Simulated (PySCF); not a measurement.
A GIAO shielding run with PySCF (density fitting, non-relativistic, gas phase) on SMILES C=C(C(F)(F)F)S(C)(=O)=O, C$_{4}$H$_{5}$F$_{3}$O$_{2}$S:

```
{"job": {"kind": "nmr", "xc": "PBE0", "basis": "pcSseg-1"}, "charge": 0, "multiplicity": 1}
C      0.934515     1.709166    -0.329923
C      0.651801     0.498725     0.106744
C      1.638396    -0.618217     0.208257
F      2.694855    -0.444797    -0.606775
F      1.092327    -1.794531    -0.141282
F      2.130368    -0.763384     1.438756
S     -1.010557     0.113545     0.749787
C     -1.797572    -0.820742    -0.583268
O     -0.855937    -0.718160     1.901209
O     -1.684262     1.370883     0.886689
H      0.156239     2.454452    -0.320306
H      1.911663     1.991776    -0.690991
H     -1.808508    -0.196326    -1.466720
H     -2.808732    -1.035416    -0.258840
H     -1.249008    -1.738985    -0.742595
```

Hardware: 1 thread of an Arm Neoverse V1, shared host. The job also computes population analyses, field gradients.

(1) How large is the calculation?

(2) How long does it take?

Answers

(1) 88 electrons, 202 basis functions and 1072 auxiliary functions.

(2) 33 s of wall time, with 15 SCF cycles and 5 response iterations. Times on a shared host scatter by some tens of per cent.
